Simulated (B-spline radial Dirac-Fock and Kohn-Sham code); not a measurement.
**Ionisation of each subshell: Bh⁹⁷⁺**

System: the Bh⁹⁷⁺ ion, [He] 2s2 2p6 (predicted ground configuration); nuclear rms radius 5.9733 fm (A = 270).

Input file task.json (cfg lists n, l and occupation; rrms is the nuclear radius in fm):

```json
{"items": [{
  "Z": 107,
  "q": 97,
  "cfg": [[1, 0, 2], [2, 0, 2], [2, 1, 6]],
  "A": 270,
  "rrms": 5.9733,
  "do": ["binding"]
}]}
```

Command: `python xray_run.py task.json out`

Model: relaxed Dirac-Fock hole states (ΔSCF) with Breit and QED corrections and a finite nucleus. Program: a radial finite-basis atomic code. Correlation and solid-state effects are left out. Energies are counted from the vacuum level.

All terms are in eV, carry their sign (relaxation lowers the binding energy) and add up to the binding energy; ⟨r⟩ is the mean radius of the orbital in the initial state.

```
  subshell  −ε (Koopmans)  relaxation    Gaunt  retardation      QED  binding energy  ⟨r⟩ (bohr)
    K (1s)       181732.1      -34.69  -853.77        72.77  -448.38        180468.0       0.011
   L1 (2s)        44801.6       -3.99  -108.53         7.68   -85.76         44611.0       0.043
L2 (2p1/2)        43949.1       -7.27  -186.97        11.46   -16.38         43749.9       0.034
L3 (2p3/2)        35296.1       -3.13   -98.76        26.96   -14.38         35206.8       0.046
```

For the deepest level, K (1s), the Breit terms make up -0.433 % of the binding energy, QED -0.248 % and orbital relaxation -0.019 %.

Spin-orbit splittings: 2p 8543.2 eV.

Going to the tabulated ground configuration of the next ion removes an electron from L3 (2p3/2), computed at 35206.8 eV. NIST lists 35200 ± 400 eV as the ionisation energy of this species (theoretical), -6.75 eV from the computed value, within the stated uncertainty.
